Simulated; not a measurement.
Reactions of `C[N]([GeH3])BF`.

Isolated molecules relaxed with PBE0-D4/def2-TZVP; ΔE leaves out vibrations. CBS: MP2 limit from def2 TZ/QZ plus the TZ coupled-cluster correction, frozen cores. This one scheme is used for every species. Functionals use def2-TZVPP. For Ge outer-core shells are correlated without core-valence functions, which leaves a few kJ/mol of doubt a bond. Scalar relativity is left out up to krypton. Each species was taken in one conformer, which may not be the lowest.

| reaction | B2PLYP (kJ/mol) | MP2/CBS(def2) (kJ/mol) | HF/CBS(def2) (kJ/mol) | CCSD(T)/CBS(def2) (kJ/mol) |
| --- | --- | --- | --- | --- |
| `C[N]([GeH3])BF` → `CNBF` + `[GeH2]` | 159 | 190 | 139 | 172 |
| `C[N]([GeH3])BF` + `O[SiH2][SiH3]` → `FBO[SiH2][SiH3]` + `C[NH][GeH3]` | -10 | -5 | -24 | -7 |
| `C[N]([GeH3])BF` + `OCF` → `FBOCF` + `C[NH][GeH3]` | 4 | 10 | -9 | 8 |
| `C[N]([GeH3])BF` + H–F → `FBF` + `C[NH][GeH3]` | -22 | -8 | -40 | -11 |
| `C[N]([GeH3])BF` + `O[SiH](F)S` → `O[SiH](F)[S][GeH3]` + `CNBF` | -49 | -50 | -52 | -48 |
| `C[N]([GeH3])BF` + `CBS` → `CB[S][GeH3]` + `CNBF` | -42 | -41 | -44 | -39 |

Largest T1 diagnostic: 0.013, for `FBO[SiH2][SiH3]`.

Wall-clock times of runs on species here (2 to 12 atoms): PBE0-D4/def2-TZVPP single point (14 runs), 0.15 to 4.8 s each; PBE0-D4/def2-TZVP vibrational analysis (12 runs), 1.2 s to 2.9 min each. They ran on 2 to 4 threads of various AMD EPYC, Arm Neoverse and Intel Xeon processors (where recorded). Some hosts were shared with other jobs. The program was a development build.
